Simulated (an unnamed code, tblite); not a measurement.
Cost and result up the ladder for Al(SMe2)H3 (C₂H₉AlS) (13 atoms). The state is a singlet with charge 0. Geometry: r2SCAN-D4/def2-SVP.

```xyz
13

Al    0.573   -1.414   -1.355
S     0.174    0.849   -0.453
C     1.033    0.719    1.139
C    -1.552    0.684    0.083
H     0.774   -0.230    1.632
H     0.772    1.579    1.772
H     2.109    0.737    0.919
H    -1.689   -0.263    0.625
H    -1.828    1.544    0.709
H    -2.166    0.679   -0.828
H     2.156   -1.323   -1.575
H    -0.409   -1.357   -2.619
H     0.052   -2.203   -0.051
```

The unnamed code on 4 threads of Arm Neoverse V1 on a shared host; xTB runs through tblite. Times are rough, summed over both states, and most runs start from the orbitals of an earlier one. PBE0-D4/def2-TZVP serves as the yardstick here, not as an exact answer. The other state is a triplet.

The xTB rows come from tblite.

Run but left out: PBE-D4/def2-TZVP (triplet: an occupied level 0.02 eV above an empty one).

xTB has no spin-polarisation term.

```json
{"level": "GFN2-xTB", "functions": "35"}
{"level": "GFN1-xTB", "functions": "44"}
{"level": "PBE0-D4/def2-TZVP", "functions": "190", "wall time": "9.3 s"}
{"level": "r2SCAN-D4/def2-TZVP (with forces)", "functions": "190", "wall time": "13 s"}
```

Problem. Estimate what each level gives for the vertical triplet (eV).

Solution. 
```
                            level  vertical triplet (eV)  difference from PBE0-D4/def2-TZVP (eV)
                         GFN2-xTB                   4.75                                   -1.04
                         GFN1-xTB                   5.54                                   -0.25
                PBE0-D4/def2-TZVP                   5.79                                    0.00
r2SCAN-D4/def2-TZVP (with forces)                   5.67                                   -0.12
```
